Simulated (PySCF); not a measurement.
H5AlBSi, SMILES `[BH2][Al-][SiH3]` (charge -1, multiplicity 3)

Method: B3LYP-D3(BJ)/def2-TZVPD run with PySCF 2.14.0.

```yaml
highest_occupied_spin_orbital: -0.11 eV
total_energy: -559.8223 Ha
cost: around 110 core-seconds (rough)
```

Bonds (Å): B1–Al2 2.061, B1–H4 1.206, B1–H5 1.209, Al2–Si3 2.518, Si3–H6 1.506, Si3–H7 1.509, Si3–H8 1.506. Angles (°): Al2–B1–H4 123.8, Al2–B1–H5 120.1, H4–B1–H5 116.1, B1–Al2–Si3 123.8, Al2–Si3–H6 114.0, Al2–Si3–H7 119.1, Al2–Si3–H8 114.5, H6–Si3–H7 102.5, H6–Si3–H8 102.0, H7–Si3–H8 102.6.
Charge -1, spin multiplicity 3.
